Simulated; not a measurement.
Computed order of ionisation of copernicium. At each step one electron was removed from each of the four highest sub-shells of the ion before, moves of one valence electron (up to charge 6) and the configuration listed by NIST were tried, and the lowest configuration was kept. Method: Dirac Kohn-Sham, BLYP, spin-unpolarised, spherical densities, finite nucleus; Fermi nuclear charge, rms radius of each element as measured or else 0.836 A^(1/3) + 0.57 fm; computed with a radial shooting solver on a logarithmic mesh with Libxc functionals. Sub-shells are occupied by j as written (lower j first in brackets).

Cn: lowest configuration found [Rn] 5f14 6d10 7s2; margin to the next tried (eV) 4.699; IE (eV) 11.791
Cn+: lowest configuration found [Rn] 5f14 6d(3/2: 4, 5/2: 5) 7s2; margin to the next tried (eV) 1.580; IE (eV) 22.505
Cn2+: lowest configuration found [Rn] 5f14 6d(3/2: 4, 5/2: 4) 7s2; margin to the next tried (eV) 0.357; IE (eV) 32.690
Cn3+: lowest configuration found [Rn] 5f14 6d(3/2: 4, 5/2: 5); margin to the next tried (eV) 0.499; IE (eV) 43.738
Cn4+: lowest configuration found [Rn] 5f14 6d(3/2: 4, 5/2: 4); margin to the next tried (eV) 1.996; IE (eV) 56.749
Cn5+: lowest configuration found [Rn] 5f14 6d(3/2: 4, 5/2: 3); margin to the next tried (eV) 3.614; IE (eV) 70.419
Cn6+: lowest configuration found [Rn] 5f14 6d(3/2: 4, 5/2: 2); margin to the next tried (eV) 4.438; IE (eV) 84.677
Cn7+: lowest configuration found [Rn] 5f14 6d(3/2: 4, 5/2: 1); margin to the next tried (eV) 4.707; IE (eV) 99.469
Cn8+: lowest configuration found [Rn] 5f14 6d(3/2: 4, 5/2: 0); margin to the next tried (eV) 4.980; IE (eV) 120.01
Cn9+: lowest configuration found [Rn] 5f14 6d(3/2: 3, 5/2: 0); margin to the next tried (eV) 48.974; IE (eV) 136.32
Cn10+: lowest configuration found [Rn] 5f14 6d(3/2: 2, 5/2: 0); margin to the next tried (eV) 49.973; IE (eV) 153.07
Cn11+: lowest configuration found [Rn] 5f14 6d(3/2: 1, 5/2: 0); margin to the next tried (eV) 50.970; IE (eV) 170.22
Cn12+: lowest configuration found [Rn] 5f14; margin to the next tried (eV) 51.958; IE (eV) 240.70
Cn13+: lowest configuration found [Hg] 5f14 6p(1/2: 2, 3/2: 3); margin to the next tried (eV) 31.466; IE (eV) 260.75

Spin polarisation and multiplet splitting are left out, so open shells lie too high by an amount that depends on their filling.

Run times: 15 timed runs behind this needed 0.26 to 7.2 s of wall time each (median 0.28 s), on one thread (processor not recorded).
